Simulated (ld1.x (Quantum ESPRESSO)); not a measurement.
Sm ultrasoft: all-electron and pseudo phase curves

ld1.x (Quantum ESPRESSO) 7.5 input, shortened:

```
&input
   title='Sm', zed=62., rel=2, dft='PBE', iswitch=3,
   config='[Xe] 4f6 5d0 6s2 6p0', rel_dist='average'
 /
 &inputp
   pseudotype=3, tm=.true., lloc=-1, rcloc=2.55,
   nlcc=.true., new_core_ps=.true., rcore=1.90,
   which_augfun='PSQ', rmatch_augfun_nc=.true.
 /
6
5S  1  0   2.00   0.00  2.50  2.70  0.0
6S  2  0   2.00   0.00  2.50  2.70  0.0
5P  2  1   6.00   0.00  2.20  2.35  0.0
6P  3  1   0.00   0.00  2.20  2.35  0.0
5D  3  2   0.00   0.00  2.60  2.90  0.0
5D  3  2   0.00   1.95  2.60  2.90  0.0
 &test
   configts(1)='5s2 5p6 5d0 6s2 6p0'
 /
```

Open shells are filled in proportion to 2j + 1 (rel_dist='average').

The phase is arctan(r·u′/u) with u = r·R(r), unwrapped; energies in Ry, scanned from -5 to 5 Ry. A pole is an energy at which the radial function vanishes at the test radius. The pseudo phase is shifted by a multiple of π to meet the all-electron one at the reference energy, and phase errors are pseudo minus all-electron; the curves can meet again beyond the range given. Levels narrower than the energy grid can be missing from the lists of poles.

```
channel  radius (bohr)  reference energy (Ry)  poles, all-electron      poles, pseudo  unbroken range about the reference energy with phases within 0.05 rad  phase error 1 Ry above the reference energy (rad)
      s           3.13                  -0.26          -3.14, 2.13        -3.14, 2.19                                                              below 4.1                                             +0.003
   p1/2           3.13                  -0.10          -1.79, 3.09        -1.79, 2.65                                                              below 2.8                                             -0.026
   p3/2           3.13                  -0.08          -1.49, 3.40        -1.49, 2.68                                                              below 0.9                                             -0.049
   d3/2           3.13                  -0.13                 0.54  -2.33, 0.44, 3.26                                                            -0.3 to 2.2                                             -0.037
   d5/2           3.13                  -0.12                 0.59         0.44, 3.27                                                            -0.2 to 0.0                                             -0.145
```

The ghost test of this file was not conclusive. Its overlap operator is not positive definite in a basis up to 400 Ry (lowest eigenvalue s -0.01, d3/2 -1.37, d5/2 -4.30), so the file is unfit for use: the generalised eigenproblem breaks down once the basis is large enough, and its test numbers describe a broken file.

Phases in the p3/2 channel:

| E (Ry) | all-electron | pseudo |
| --- | --- | --- |
| -5.00 | 1.417 | 1.417 |
| -4.48 | 1.407 | 1.406 |
| -3.96 | 1.393 | 1.393 |
| -3.44 | 1.375 | 1.374 |
| -2.92 | 1.347 | 1.347 |
| -2.40 | 1.292 | 1.292 |
| -1.88 | 0.981 | 0.980 |
| -1.36 | -1.660 | -1.660 |
| -0.84 | -1.796 | -1.797 |
| -0.32 | -1.902 | -1.902 |
| 0.20 | -2.094 | -2.094 |
| 0.72 | -2.705 | -2.725 |
| 1.24 | -3.982 | -4.039 |
| 1.76 | -4.424 | -4.471 |
| 2.28 | -4.575 | -4.630 |
| 2.80 | -4.654 | -4.736 |
| 3.32 | -4.705 | -4.875 |
| 3.84 | -4.747 | -5.573 |
| 4.36 | -4.788 | -7.500 |
| 4.88 | -4.834 | -7.705 |

The calculation behind this took 3.6 s of wall time on one thread (processor not recorded).
